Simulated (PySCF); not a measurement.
Caution: the highest occupied level lies above zero: the isolated polyanion is unbound against loss of an electron, or held by its Coulomb barrier alone, so the level follows the basis. Caution: the restricted solution is unstable towards spin-unrestricted or complex orbitals, so a lower solution exists and this singlet may not be the ground state.  The multiplicity was assumed; other spin states weren't computed. def2 core potentials replace the inner electrons of Re. The geometry has D4h symmetry (within 0.05 Å) and had no frequency check at the DFT level, so a distortion to lower symmetry isn't ruled out.

# [Re2Br8]2-, eclipsed (charge -2, multiplicity 1)

Computed with TPSSh-D3(BJ)/def2-SVPD // PBE-D3(BJ)/def2-SVP run with PySCF.

```yaml
HOMO: 0.72 eV
total_energy: -564561.87 eV
cost: around 2.6 core-hours (rough)
```

```xyz
10

Re     0.0011    -0.0001     1.1175
Re    -0.0011     0.0001    -1.1175
Br     2.4442    -0.0073     1.7498
Br     0.0088     2.4424     1.7523
Br    -2.4409     0.0071     1.7545
Br    -0.0054    -2.4427     1.7520
Br     2.4409    -0.0072    -1.7545
Br     0.0056     2.4427    -1.7520
Br    -2.4442     0.0074    -1.7498
Br    -0.0090    -2.4424    -1.7523
```
Charge -2, spin multiplicity 1.
